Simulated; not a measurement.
The numbers below are computed, except where a source is named.
Problem. Fr LV, configuration [Ar] 3d10 4s2 4p3. Code: a radial shooting solver on a logarithmic mesh with Libxc functionals. Model: Dirac Kohn-Sham, BLYP, spin-unpolarised, spherical densities, finite nucleus; open shells fill j = l - 1/2 first; Fermi nuclear charge, rms radius 5.6951 fm. Some entries of the table are withheld. Estimate them.

| orbital | occ. | eigenvalue (eV) | <1/r> (bohr^-1) | <r> (bohr) |
|---|---|---|---|---|
| 1s1/2 | 2 | -104142.1 | 111.3 | 0.01480 |
| 2s1/2 | 2 | -21480.69 | 27.87 | 0.06139 |
| 2p1/2 | 2 | -20811.24 | 27.83 | 0.05003 |
| 2p3/2 | 4 | -17892.73 | 21.40 | 0.05953 |
| 3s1/2 | 2 | -7418.576 | 10.37 | 0.1573 |
| 3p1/2 | 2 | -7121.313 | (1) | 0.1480 |
| 3p3/2 | 4 | -6432.999 | (2) | 0.1641 |
| 3d3/2 | 4 | (3) | 8.477 | 0.1416 |
| 3d5/2 | 6 | (4) | 8.118 | 0.1464 |
| 4s1/2 | 2 | -3592.130 | 5.015 | 0.3131 |
| 4p1/2 | 2 | (5) | 4.943 | (6) |
| 4p3/2 | 1 | (7) | 4.358 | (8) |
| 4d3/2 | 0 | -3026.693 | 4.245 | 0.3164 |
| 4d5/2 | 0 | -2976.765 | 4.120 | 0.3227 |
| 5s1/2 | 0 | -2121.478 | 2.908 | 0.5302 |

Solution. 
(1) 3p1/2 <1/r> (bohr^-1): 10.28
(2) 3p3/2 <1/r> (bohr^-1): 8.596
(3) 3d3/2 eigenvalue (eV): -5963.243
(4) 3d5/2 eigenvalue (eV): -5817.598
(5) 4p1/2 eigenvalue (eV): -3461.342
(6) 4p1/2 <r> (bohr): 0.3079
(7) 4p3/2 eigenvalue (eV): -3227.058
(8) 4p3/2 <r> (bohr): 0.3309

The calculation behind this took 0.13 s of wall time on one thread (processor not recorded).
